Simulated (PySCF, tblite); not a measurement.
A set of runs on `C[C-]1[CH][C@@]2(N)C[C@H]2C1` [radical]; the geometry of each is named by its level. Settings lines and outputs come from a driver script.

Species: C7H11N (charge -1 and doublet state).
SMILES with atom numbers: `[CH3:1][C-:2]1[CH:3][C@@:4]2([NH2:5])[CH2:6][C@H:7]2[CH2:8]1` (hydrogens: H9, H10, H11 on C1; H12 on C3; H13, H14 on N5; H15, H16 on C6; H17 on C7; H18, H19 on C8)

Step 1: GFN2-xTB geometry optimisation, gas phase (tblite 0.8.0) (from a force-field or distance-geometry start)
```json
{"job": {"kind": "relax", "xc": "GFN2-xTB", "basis": "xTB"}, "charge": -1, "multiplicity": 2}
```
```
step      E/eV     max force
  0    -640.86830    1.745
  1    -640.95563    0.698
  2    -640.99142    0.499
...
 70    -641.19342    0.023
 71    -641.19349    0.017
 72    -641.19353    0.013
 73    -641.19355    0.011
 74    -641.19357    0.009
```

Energy lowered by 7.5 kcal/mol over 74 steps; largest atomic force 0.009 eV/Å at the end. «max force» is the largest atomic force in eV/Å.

Hardware: one thread, AMD EPYC (x86_64) (shared host).

Step 2: GFN2-xTB harmonic vibrations, gas phase (tblite 0.8.0) (on the GFN2-xTB geometry)
```json
{"job": {"kind": "ir", "xc": "GFN2-xTB", "basis": "xTB"}, "charge": -1, "multiplicity": 2}
```
```
(table of modes left out)
```

51 modes from 108 to 3338 cm⁻¹ (unscaled, harmonic); zero-point energy 98.3 kcal/mol; all wavenumbers are real at this level.

Hardware: AMD EPYC, one thread, shared host.

Step 3: UKS B3LYP, pcH-1 on C H N, non-relativistic, mean-field spin-orbit, GIAO (PySCF 2.14.0) (on the GFN2-xTB geometry)
```json
{"job": {"kind": "epr", "basis": "pcH-1"}, "charge": -1, "multiplicity": 2}
```
```
...
E = -328.03253768 Eh   <S^2> = 0.7536 (exact 0.7500)
g shifts (ppm)      1          2          3
  rmc          -134       -134       -134
  gc              4         46         40
  oz_so          17        245        755
  total        -113        157        661
hyperfine (MHz)  atom isotope    a_iso     a_fc   dipolar eigenvalues
    0   13C      44.34      44.34     -3.42     -0.44      3.87
    1   13C      85.81      85.81    -39.60    -39.18     78.78
    2   13C      40.85      40.85    -32.18    -30.89     63.07
    3   13C      -9.82      -9.82     -2.38     -0.39      2.77
    4   14N       9.89       9.89     -0.81     -0.73      1.54
    5   13C      11.13      11.13     -4.14     -2.59      6.73
    6   13C       7.40       7.40     -1.78     -0.14      1.93
    7   13C      -2.34      -2.34     -2.20     -0.04      2.24
    8    1H      11.65      11.65     -4.40     -2.27      6.68
    9    1H      52.21      52.21     -3.85     -2.51      6.36
   10    1H       4.70       4.70     -3.49     -2.70      6.18
   11    1H      21.16      21.16    -14.69     -0.78     15.47
   12    1H      -3.05      -3.05     -4.03     -0.14      4.17
   13    1H      -1.87      -1.87     -2.20     -1.73      3.94
   14    1H      -3.52      -3.52     -3.00     -0.50      3.49
...
```

⟨S²⟩ 0.754; g_iso 2.0026. rmc, gc and oz_so are the mass-correction, gauge-correction and orbital-Zeeman/spin–orbit parts of the g shift along its three principal axes; a_iso is the isotropic hyperfine coupling and a_fc its Fermi-contact part. The log counts atoms from 0, this text from 1.

Hardware: one thread of an AMD EPYC, shared host with 64 logical CPUs at a one-minute load of 60. Cost: 2.2 min wall (grids of density and orbitals included), 0.97 GiB resident at most.

Geometry of the electronic-property runs (GFN2-xTB):
```
atom  x, y, z in Å
C1     2.6203   -0.0258   -0.0004
C2     1.1425   -0.2294   -0.1518
C3     0.2910    0.7923   -0.7296
C4    -1.0939    0.4738   -0.3702
N5    -2.1349    1.5029   -0.4022
C6    -1.6209   -0.9576   -0.5646
C7    -1.0456   -0.5161    0.7600
C8     0.4082   -0.8504    1.0185
H9     3.1418   -0.9852    0.1272
H10    2.9079    0.5992    0.8767
H11    3.0316    0.4630   -0.8865
H12    0.5041    1.1896   -1.7253
H13   -1.8171    2.2771    0.1791
H14   -2.1799    1.8655   -1.3537
H15   -2.6932   -1.1100   -0.6037
H16   -1.0376   -1.6385   -1.1683
H17   -1.7250   -0.4601    1.6064
H18    0.7169   -0.4371    2.0080
H19    0.5739   -1.9439    1.0911
```

Whether the extra electron is bound in the gas phase wasn't checked; a finite basis holds it in any case. (This holds for the electronic-property runs.)

One conformer stands for the species.
